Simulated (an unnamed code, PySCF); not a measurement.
System: BH3, charge 0, multiplicity 3. 
Geometry from a B3LYP-D3(BJ)/def2-TZVP (unnamed code) optimisation:
```xyz
4

B      0.1196     0.2044     0.0574
H     -1.0397    -0.3250     0.1663
H     -0.1876    -0.9329     0.5557
H      0.6295     0.2360    -1.0091
```
Charge 0, spin multiplicity 3.

Dipole moments at this geometry, in debye (magnitudes).

```tsv
level	program	dipole (D)
HF/def2-TZVPD	PySCF	1.46
SVWN5/def2-TZVPD	unnamed code	1.51
PBE/def2-TZVPD	unnamed code	1.46
BLYP/def2-TZVPD	unnamed code	1.41
M06-L/def2-TZVPD	PySCF	1.54
r2SCAN/def2-TZVPD	unnamed code	1.46
B97M-V/def2-TZVPD	unnamed code	1.41
B3LYP/def2-TZVPD	PySCF	1.43
r2SCAN0/def2-TZVPD	unnamed code	1.46
CAM-B3LYP/def2-TZVPD	unnamed code	1.47
LC-wPBE/def2-TZVPD	unnamed code	1.55
wB97X-V/def2-TZVPD	unnamed code	1.51
CCSD(T)/aug-cc-pVDZ	unnamed code	1.44
```
